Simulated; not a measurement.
The gradient vanishes at this geometry of BH3N.

```xyz
5

B      0.8097    -0.3618    -0.2992
N     -0.5018    -0.0062    -0.0544
H      1.7691     0.0912     0.2643
H     -0.7863     0.6867     0.6398
H     -1.2909    -0.4100    -0.5505
```
Charge 0, spin multiplicity 2.

Task: A frequency calculation with PBE/def2-TZVP, unrestricted follows. What does it show?

Result: Minimum. Harmonic wavenumbers (cm⁻¹): 595, 720, 815, 1029, 1310, 1569, 2574, 3408, 3532. At this point <S²> = 0.75.
